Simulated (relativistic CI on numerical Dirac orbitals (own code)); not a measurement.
## Inner-shell lines of Mn VIII

Calculated at this level of theory: Dirac-Coulomb-Breit CI, separate exchange-only KLI orbitals for each configuration, model QED, unscaled Slater integrals (own radial code, finite nucleus).

CI space (outside the closed core 1s2 2s2 3s2 3p6): 2p6, 2p5.3d, 2p5.4s, 2p5.4d. Levels of other configurations are missing.

The table holds the strongest lines. The upper levels have an inner-shell vacancy. Auger decay, open to those above the ionisation limit, is not computed, and radiative decays to configurations outside the model are missing too. Absolute energies can be off by a few tenths of a per cent, and with unscaled integrals term splittings come out 10 to 25 % too wide, so close lines can change order. LS names give the leading component, which can be well under half, for lower levels too. Brackets number the levels in order of energy.

| E (eV) | Upper | Lower | A (s⁻¹) | gA (s⁻¹) |
| --- | --- | --- | --- | --- |
| 658.67 | 2p5.3d 3P°_1 [3] | 2p6 1S_0 [1] | 6.62e+10 | 1.98e+11 |
| 665.05 | 2p5.3d 3D°_1 [9] | 2p6 1S_0 [1] | 4.15e+12 | 1.24e+13 |
| 674.95 | 2p5.3d 1P°_1 [13] | 2p6 1S_0 [1] | 9.21e+12 | 2.76e+13 |
| 716.23 | 2p5.4s 1P°_1 [15] | 2p6 1S_0 [1] | 7.62e+10 | 2.28e+11 |
| 726.26 | 2p5.4s 3P°_1 [17] | 2p6 1S_0 [1] | 5.00e+10 | 1.50e+11 |
| 742.83 | 2p5.4d 3P°_1 [19] | 2p6 1S_0 [1] | 2.29e+10 | 6.87e+10 |
| 744.52 | 2p5.4d 1P°_1 [25] | 2p6 1S_0 [1] | 2.15e+12 | 6.45e+12 |
| 754.16 | 2p5.4d 3D°_1 [29] | 2p6 1S_0 [1] | 1.57e+12 | 4.70e+12 |

Run time: the run behind this needed 0.24 s of wall time on one thread (processor not recorded).
